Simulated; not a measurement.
C4H10Ga, doublet, at a GFN2-xTB geometry (such geometries of metal compounds can be far from the true shape) (the spin is typed, not shown lowest). Base run: the program with HF/6-31G.

Here is a job for the program.
Input:
```yaml
crystal:
  periodic: [false, false, false]
  atoms:
    - {symbol: Ga, position_ang: [0.29340128, 0.50836501, 0.43322497]}
    - {symbol: C, position_ang: [1.39032336, -1.33519047, 0.94378139]}
    - {symbol: C, position_ang: [1.02252615, -2.39459966, -0.08734467]}
    - {symbol: H, position_ang: [1.11211080, -1.66803198, 1.94993458]}
    - {symbol: H, position_ang: [2.47100930, -1.15629593, 0.94192441]}
    - {symbol: H, position_ang: [1.31280384, -2.07454094, -1.08980203]}
    - {symbol: H, position_ang: [-0.05457994, -2.57102279, -0.09045035]}
    - {symbol: H, position_ang: [1.51973782, -3.34585680, 0.11933185]}
    - {symbol: C, position_ang: [-1.36430948, 0.31834187, -1.00744777]}
    - {symbol: C, position_ang: [-2.01998177, 1.66525240, -1.29034187]}
    - {symbol: H, position_ang: [-2.09823473, -0.38438905, -0.59614511]}
    - {symbol: H, position_ang: [-0.97066620, -0.11730328, -1.93293337]}
    - {symbol: H, position_ang: [-1.29452604, 2.36707791, -1.70634517]}
    - {symbol: H, position_ang: [-2.42301241, 2.09814249, -0.37271991]}
    - {symbol: H, position_ang: [-2.84143175, 1.57008050, -2.00465158]}
basis:
  gaussian:
    orbitals: 6-31G
hamiltonian:
  xc: hf
magnetization: {spin_polarized: true, initial_magnetization: 1}
```

Variants of this job, named by their change:

```
change                                                           ΔE vs base (kcal/mol)       <S^2>
---------------------------------------------------------------  ---------------------  ----------
base                                                                             0.000       0.768
charge = 2; multiplicity = 2                                                     448.6       0.903
charge = 0; multiplicity = 6; reference = restricted open-shell                  204.1       8.750
charge = 1; multiplicity = 3                                                     163.6       2.080
charge = 1; multiplicity = 3; reference = restricted open-shell                  173.1       2.000
reference = restricted open-shell                                           (withheld)       0.750
charge = 0; multiplicity = 4                                                      64.2       3.811
charge = -1; multiplicity = 1                                                     9.66       0.000
charge = 0; multiplicity = 6                                                (withheld)  (withheld)
charge = 1; multiplicity = 1                                                (withheld)       0.000
```

**Question.** What belongs in the gaps?

**Answer.** 
- reference = restricted open-shell, ΔE vs base (kcal/mol): 1.48
- charge = 0; multiplicity = 6, ΔE vs base (kcal/mol): 201.3
- charge = 0; multiplicity = 6, <S^2>: 8.766
- charge = 1; multiplicity = 1, ΔE vs base (kcal/mol): 150.5

All states are at the same geometry, so the differences are vertical. Another spin state of an ion may lie lower. Anions depend strongly on diffuse functions, and one that lies above the neutral species isn't bound at this level. A row whose <S^2> is well above S(S+1) is a mixture of spin states.
